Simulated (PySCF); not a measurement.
**The second ionisation energy along group 16**

Calculated with PySCF 2.14 from differences of total energies of unrestricted determinants, without spin-orbit coupling. Values in eV. The last column holds reference values (NIST; (s) semi-empirical, (t) theoretical, else measured). Unmarked ones compare directly (S terms, centres of terms, or small fine structure); those marked * lie between the lowest fine-structure levels and include a spin-orbit shift.

```tsv
element	configurations	UHF	PBE	PBE0	MP2 (valence)	SCS-MP2 (valence)	CCSD(T) (valence)	reference
O (aug-cc-pVDZ, non-relativistic)	[He] 2s2 2p3 → [He] 2s2 2p2	34.560	35.330	35.345	34.993	34.794	34.813	35.121 *
S (aug-cc-pV(D+d)Z, non-relativistic)	[Ne] 3s2 3p3 → [Ne] 3s2 3p2	22.722	23.326	23.386	23.189	23.025	23.118	23.338 *
Te (aug-cc-pVDZ-PP with ECP28MDF, ECP)	[Kr] 4d10 5s2 5p3 → [Kr] 4d10 5s2 5p2	18.353	18.762	18.859	18.659	18.554	18.630	18.6 ± 0.4 *
Po (aug-cc-pVDZ-PP with ECP60MDF, ECP)	[Xe] 4f14 5d10 6s2 6p3 → [Xe] 4f14 5d10 6s2 6p2	17.470	17.844	17.941	17.719	17.631	17.718	19.3 ± 1.7 (s) *
```

Q: Fill in the row of Se (aug-cc-pVDZ-PP with ECP10MDF, ECP) ([Ar] 3d10 4s2 4p3 → [Ar] 3d10 4s2 4p2).

A: UHF 20.832; PBE 21.242; PBE0 21.345; MP2 (valence) 21.201; SCS-MP2 (valence) 21.075; CCSD(T) (valence) 21.161; reference 21.196 ± 0.01 * (eV).

For Po a determinant mixes LS terms or the coupling is close to jj, so these rows are model values.

"Valence" correlates the outer s and p shells and, in groups 3 to 12 and the f block, the outer d or f shell, open or full, or the next shell where the ion has no valence electron left; the wider scheme adds the next inner shell.
